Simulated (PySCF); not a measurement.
## A survey of 17O NMR shifts

Theoretical values (PySCF 2.14): shieldings: GIAO PBE0/pcSseg-1, structure optimised with GFN2-xTB. Equivalent nuclei averaged, a single conformation, in vacuum, no relativistic terms.

Shieldings were converted by a linear fit to measured shifts: 17O: δ = 266.70 − 0.911σ (rms 10.7 ppm, 155 shifts, 12.2 ppm with the 3 outliers that the fit left out vs liquid water, solution or neat liquid). A few per cent of atoms miss by over 2 rms, more outside the fitted compound classes.

Q: Give the 17O shifts of `CNC(=O)[C@H](C)C(N)=O`, `C=N[SiH2][Si@@H](OC)O[SiH3]`.

A: 
| compound | environment | δ (ppm) |
| --- | --- | --- |
| [CH3:1][NH:2][C:3](=[O:4])[C@H:5]([CH3:6])[C:7]([NH2:8])=[O:9] | O4: amide-type carbonyl oxygen | 323.8 |
| [CH3:1][NH:2][C:3](=[O:4])[C@H:5]([CH3:6])[C:7]([NH2:8])=[O:9] | O9: amide-type carbonyl oxygen | 310.5 |
| [CH2:1]=[N:2][SiH2:3][Si@@H:4]([O:5][CH3:6])[O:7][SiH3:8] | O5: oxygen bonded to C, Si | 1.8 |
| [CH2:1]=[N:2][SiH2:3][Si@@H:4]([O:5][CH3:6])[O:7][SiH3:8] | O7: oxygen bonded to 2 Si | -0.2 |

Q: Match the shifts 473.2, 70.6, -5.1, -46.6 ppm to `C=C[C@@H]1C[C@]1(CC)C(=O)Cl`, `C=C[SiH2][C@@](C)(Cl)COC`, `C[SiH2][Si@H]([SiH2]O[SiH3])S[SiH3]`, `C=C(OC)[Si@H](Cl)CCC`.

A: 473.2: C=C[C@@H]1C[C@]1(CC)C(=O)Cl (carbonyl oxygen); 70.6: C=C(OC)[Si@H](Cl)CCC (ether oxygen); -5.1: C=C[SiH2][C@@](C)(Cl)COC (ether oxygen); -46.6: C[SiH2][Si@H]([SiH2]O[SiH3])S[SiH3] (oxygen bonded to 2 Si).

In solution the two oxygens of a carboxylic acid give one averaged line by proton exchange, and hydrogen bonding shields acid and N–H amide carbonyl oxygens by tens of ppm; neither is in these numbers.

Run times: 6 timed runs behind this (PBE0/pcSseg-1 NMR shielding; inputs of 19 to 22 atoms) needed 61 s to 2.5 min of wall time each (median 79 s), on one thread of Arm Neoverse N1 or Arm Neoverse V1 (where recorded). Some hosts were shared with other jobs.
